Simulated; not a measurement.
Problem. These are the eigenvalues of the occupied orbitals of an atom or ion with whole-number occupations (eV). Calculated with a radial shooting solver on a logarithmic mesh with Libxc functionals: Dirac Kohn-Sham, HCTH/407, spin-unpolarised, spherical densities, finite nucleus; Fermi nuclear charge, rms radius of each element as measured or else 0.836 A^(1/3) + 0.57 fm.

1s1/2: -142151.4
2s1/2: -27485.39
2p1/2: -26631.85
2p3/2: -20787.43
3s1/2: -7157.162
3p1/2: -6756.166
3p3/2: -5379.752
3d3/2: -4745.963
3d5/2: -4481.026
4s1/2: -1944.495
4p1/2: -1756.923
4p3/2: -1382.653
4d3/2: -1085.573
4d5/2: -1018.992
4f5/2: -626.9186
4f7/2: -608.3881
5s1/2: -483.9520
5p1/2: -406.0645
5p3/2: -308.6921
5d3/2: -194.1927
5d5/2: -179.6743
6s1/2: -105.1824
6p1/2: -80.9294
6p3/2: -63.9557
5f5/2: -53.2089
5f7/2: -50.9741

Which element is it, and in what charge state? The configuration may be excited. Open shells, if any, fill j = l - 1/2 first.

Solution. Z = 100, fermium, charge +4: Fm4+ in [Rn] 5f10. The list shows which subshells hold electrons but not how many an open one holds; the 1s level, -5224 hartree, gives Z - s = 102.2 by -(Z - s)^2/2, which with screening and relativity narrows Z to a few neighbours, and the depths of the outer levels then fix element, charge and occupations together.

The calculation behind this took 0.2 s of wall time on one thread (processor not recorded).
